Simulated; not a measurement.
A set of 12 reactions (ligand exchange), with CCSD(T)/CBS values in kJ/mol:

```json
{"reaction": "`CO[SiH2]Br` + `CC(=O)O` → `CO[SiH2]OC(C)=O` + HBr", "ΔE": "8.1"}
{"reaction": "`C[SiH](C)[SiH3]` + `[NH2][AlH2]` → `C[SiH]([SiH3])[NH][AlH2]` + CH₄", "ΔE": "-61.8"}
{"reaction": "`C[SiH](C)[SiH3]` + HI → `C[SiH](C)I` + SiH₄", "ΔE": "-104.6"}
{"reaction": "`C[SiH](C)[SiH3]` + `CNC` → `CN(C)[SiH](C)C` + SiH₄", "ΔE": "-53.7"}
{"reaction": "`C[SiH](C)[SiH3]` + HBr → `C[SiH](C)Br` + SiH₄", "ΔE": "-112.2"}
{"reaction": "`CO[SiH2]Br` + `O[SiH3]` → `[SiH3]O[SiH2]Br` + CH₃OH", "ΔE": "-14.9"}
{"reaction": "`C[O][Ga]([OH])[F]` + HCl → `[OH][Ga]([F])[Cl]` + CH₃OH", "ΔE": "-58.5"}
{"reaction": "`C[SiH](C)[SiH3]` + `NCF` → `FCN[SiH3]` + `C[SiH2]C`", "ΔE": "-40.9"}
{"reaction": "`C[O][Ga]([OH])[F]` + CH₃OH → `C[O][Ga]([OH])[O]C` + H–F", "ΔE": "23.3"}
{"reaction": "`C[O][Ga]([OH])[F]` + H–F → `C[O][Ga]([F])[F]` + H₂O", "ΔE": "-16.6"}
{"reaction": "`C[O][Ga]([OH])[F]` + H–F → `[OH][Ga]([F])[F]` + CH₃OH", "ΔE": "-18.5"}
{"reaction": "`N=C=[CH][GaH][SiH3]` + `[OH][Al]([OH])[SH]` → `[OH][Al]([SH])[O][SiH3]` + `N=C=[CH][GaH2]`", "ΔE": "-87.7"}
```

Calculated with an electronic-structure code (gas phase, PBE0-D4/def2-TZVP geometries, no zero-point term in ΔE). CCSD(T)/CBS adds triple-zeta CCSD(T) − MP2 to the extrapolated MP2 energy (def2 sets, frozen cores). This one scheme is used for every species. Functionals use def2-TZVPP. B3LYP here is the variant with VWN-RPA as its local correlation; programs differ in this. Elements past krypton have def2 core potentials. For Br, Ga, I outer-core shells are correlated without core-valence functions, which leaves a few kJ/mol of doubt a bond. Scalar relativity is left out up to krypton. Each species was taken in one conformer, which may not be the lowest.

(1) Give the mean, mean absolute and largest difference (level minus CCSD(T)/CBS, kJ/mol) for: PBE-D4, ωB97X-V, ωB97M-V, B2PLYP, r2SCAN, B3LYP, MP2/def2-TZVPP, SCS-MP2/def2-TZVPP, CCSD(T)/def2-TZVPP, HF/def2-QZVPP, SCS-MP2/def2-QZVPP, HF/CBS(def2), MP2/CBS(def2), CCSD/CBS(def2). (Best estimate.)

The largest T1 diagnostic in the set is 0.015, for `N=C=[CH][GaH2]` (customary mark 0.02).

CCSD(T)/CBS is a level of theory with its own doubt, and the functionals carry their triple-zeta basis error, so these figures describe this set and don't rank the functionals.

Results:

(1) The calculation gave: 
```tsv
level	mean	mean absolute	largest
PBE-D4	9.2	11.5	22.4
ωB97X-V	0.4	4.2	10.6
ωB97M-V	-1.7	4.1	9.7
B2PLYP	-1.1	3.7	10.5
r2SCAN	2.2	6.0	11.9
B3LYP	0.9	6.1	15.6
MP2/def2-TZVPP	-3.1	4.0	-9.9
SCS-MP2/def2-TZVPP	-4.1	5.6	-13.5
CCSD(T)/def2-TZVPP	0.3	2.9	7.7
HF/def2-QZVPP	-10.8	14.4	-39.1
SCS-MP2/def2-QZVPP	-4.6	5.6	-13.7
HF/CBS(def2)	-11.0	14.6	-39.5
MP2/CBS(def2)	-3.4	5.1	-15.4
CCSD/CBS(def2)	-1.1	1.6	-4.5
```

Wall-clock times of runs on species here (2 to 19 atoms): PBE-D4/def2-TZVPP single point (32 runs), 0.2 to 8 s each on 2 to 4 threads, plus one NVIDIA H100 GPU for 4 of the runs; B97M-V/def2-TZVPP single point (29 runs), 0.45 to 15 s each on 2 to 4 threads, plus one NVIDIA H100 GPU for one of the runs; MP2/def2-QZVPP single point (22 runs), 2.6 to 46 s each on 2 to 4 threads, plus one NVIDIA H100 GPU for 5 of the runs; PBE0-D4/def2-TZVP vibrational analysis (27 runs), 0.8 s to 5.2 min each on 2 to 4 threads, plus one NVIDIA H100 GPU for one of the runs. They ran on various AMD EPYC, Arm Neoverse and Intel Xeon processors (where recorded). Some hosts and some GPUs were shared with other jobs. The program was a development build.
